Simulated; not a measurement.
Species: Ra2+. Configuration: [Rn]. All-electron calculation, non-relativistic Kohn-Sham, exchange-only B88, spin-polarised, spherical densities, point nucleus; relativity is left out, which matters for an element this heavy. Program: a radial shooting solver on a logarithmic mesh with Libxc functionals.

Normalised radial functions P(r) = r R(r), r in bohr:

r               5p       5d
0.0007693   0.0009   0.0000
0.001204    0.0023   0.0000
0.001885    0.0054   0.0001
0.00295     0.0126   0.0002
0.00458     0.0282   0.0007
0.007168    0.0615   0.0026
0.01122     0.1251   0.0088
0.01756     0.2271   0.0280
0.02749     0.3380   0.0806
0.04268     0.3361   0.1948
0.0668      0.0381   0.3686
0.1046     -0.4381   0.4272
0.1636     -0.3088   0.0450
0.2561      0.5790  -0.5731
0.4009      0.3929  -0.3350
0.6225     -0.9815   0.7605
0.9743     -1.1373   1.1377
1.525      -0.3394   0.5317
2.387      -0.0268   0.0897
3.736      -0.0004   0.0041
5.8        0.0000   0.0000

5p: eigenvalue -160.98 eV, 3 radial nodes at r = 0.0693, 0.193, 0.457 bohr, <r> = 0.863 bohr, 90 % of the charge inside 1.23 bohr. 5d: eigenvalue -86.672 eV, 2 radial nodes at r = 0.169, 0.464 bohr, <r> = 0.985 bohr, 90 % of the charge inside 1.44 bohr.

The run behind this needed 0.43 s (wall time) on one thread (processor not recorded).
